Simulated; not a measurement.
V(OEt)4 (C8H20O4V). Charge 0, multiplicity 2. Geometry PBE-D4/def2-SVP.

```xyz
33

C     2.6796    1.5296   -0.4782
C     2.0557    2.0131   -1.7847
C     0.5753   -2.1340    1.8727
C     1.5324   -1.5439    2.9023
C    -0.8664   -1.4697   -2.2417
C    -1.4056   -2.7547   -1.6233
C    -1.6289    1.9396    0.8940
C    -3.0126    2.4236    0.4787
O     1.7914    0.7759    0.3268
O    -0.2400   -1.1368    1.2756
O     0.2686   -0.9839   -1.5404
O    -1.0138    1.2456   -0.1793
V     0.2367   -0.0204   -0.0370
H     3.0309    2.3995    0.1252
H     3.5806    0.9065   -0.6910
H     2.7832    2.6159   -2.3657
H     1.7380    1.1531   -2.4095
H     1.1626    2.6402   -1.5854
H    -0.1030   -2.8798    2.3492
H     1.1441   -2.6830    1.0828
H     2.1557   -2.3388    3.3604
H     2.2009   -0.7990    2.4241
H     0.9691   -1.0338    3.7104
H    -1.6606   -0.6852   -2.2618
H    -0.5572   -1.6466   -3.2976
H    -2.2772   -3.1306   -2.1970
H    -0.6258   -3.5432   -1.6188
H    -1.7232   -2.5796   -0.5754
H    -1.7025    1.2742    1.7879
H    -0.9869    2.8059    1.1835
H    -3.4931    2.9885    1.3034
H    -2.9443    3.0867   -0.4074
H    -3.6638    1.5651    0.2173
```

Single mean-field runs in def2-TZVP are fitted with def2-universal-jkfit. Another isomer (doublet) lies 0.05 eV lower at PBE0-D4/def2-TZVP; other spin states weren't run for this one.

(1) Estimate the α-spin orbital energies around the gap (eV) with PBE-D4/def2-SVP, PBE-D4/def2-TZVP, B97M-V/def2-TZVP, PBE0-D4/def2-SVP, PBE0-D4/def2-TZVP.

Results:

(1) 
```
orbital  PBE-D4/def2-SVP  PBE-D4/def2-TZVP  B97M-V/def2-TZVP  PBE0-D4/def2-SVP  PBE0-D4/def2-TZVP
 HOMO−5            -6.91             -7.03             -7.49             -8.48              -8.54
 HOMO−4            -6.55             -6.67             -7.13             -8.12              -8.19
 HOMO−3            -6.40             -6.54             -7.00             -7.97              -8.05
 HOMO−2            -6.08             -6.22             -6.67             -7.61              -7.69
 HOMO−1            -5.99             -6.14             -6.58             -7.51              -7.60
   HOMO            -3.54             -3.63             -4.54             -6.33              -6.32
   LUMO            -2.53             -2.62             -2.89             -1.88              -1.84
 LUMO+1            -1.55             -1.66             -1.82             -0.82              -0.82
 LUMO+2            -1.48             -1.59             -1.74             -0.76              -0.75
 LUMO+3            -1.12             -1.22             -1.02             -0.29              -0.28
 LUMO+4             0.14              0.02              0.07              0.85               0.76
 LUMO+5             1.32              0.72              0.82              2.19               1.51
 β HOMO            -6.01             -6.16             -6.62             -7.58              -7.66
 β LUMO            -2.01             -2.10             -1.96             -1.16              -1.13
```

Wall-clock times with 33 atoms in the input: PBE-D4/def2-TZVP single point, 4.6 s; PBE0-D4/def2-TZVP single point, 5.5 s; PBE-D4/def2-SVP single point, 6.5 s; PBE0-D4/def2-SVP single point, 6.5 s; B97M-V/def2-TZVP single point, 9 s. They ran on one NVIDIA H100 GPU, with 2 threads of AMD EPYC 7R13. Launch command: `dft run in.yaml --threads 2 --pin off --events-out ev --progress --plain --max-ram 32768MiB --backend cuda --devices 0, --max-vram 18GiB`. The times give a sense of scale, and aren't a controlled comparison. The hosts and some GPUs were shared, and the program was a development build.
